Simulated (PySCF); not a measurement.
Compound: C₂H₃BN₂O₂S.
SMILES: `OB(O)c1ncsn1`

Jobs on this species (11 atoms, 66 electrons) with PySCF (density fitting). Hardware of each: an Arm Neoverse V1 with one thread, on a shared host. Times come from a shared host and carry two figures at best. Peak memory is the resident size of the whole Python process, interpreter and libraries included.

```tsv
level and settings	work	basis functions	SCF cycles	wall time	peak memory
PBE0/def2-SVPD	6 singlets by full TDDFT, 2 Tamm–Dancoff triplets, polarisability, density and orbital grids written	197	?	?	?
PBE0/pcSseg-1	shieldings, ring-centre shieldings, charges and field gradients, density and orbital grids written	158	?	?	?
HF/pcSseg-1, energy threshold 1e-11 Eh	shieldings, ring-centre shieldings, charges and field gradients	158	15	8.5 s	0.75 GiB
revPBE/6-31G, IEF-PCM cyclohexane	shieldings, ring-centre shieldings, charges and field gradients	82	17	9.2 s	0.45 GiB
BP86/def2-SVPD	spin–spin couplings from 8 perturbed nuclei, spin–dipole term for 3 of them	197	18	37 s	0.62 GiB
PBE0/pcseg-1	shieldings, ring-centre shieldings	131	15	11 s	0.69 GiB
PBE0/def2-SVPD	shieldings, ring-centre shieldings	197	16	21 s	0.81 GiB
```

Question: Fill in the missing figures.

Answer: 
- PBE0/def2-SVPD; 6 singlets by full TDDFT, 2 Tamm–Dancoff triplets, polarisability, density and orbital grids written: 31 s, 0.80 GiB, 16 SCF cycles
- PBE0/pcSseg-1; shieldings, ring-centre shieldings, charges and field gradients, density and orbital grids written: 21 s, 0.71 GiB, 16 SCF cycles

Question: What do all jobs in the table cost together?

Answer: About 2.3 min; the longest takes about 27 % of that, and about 4.4 times as long as the shortest.
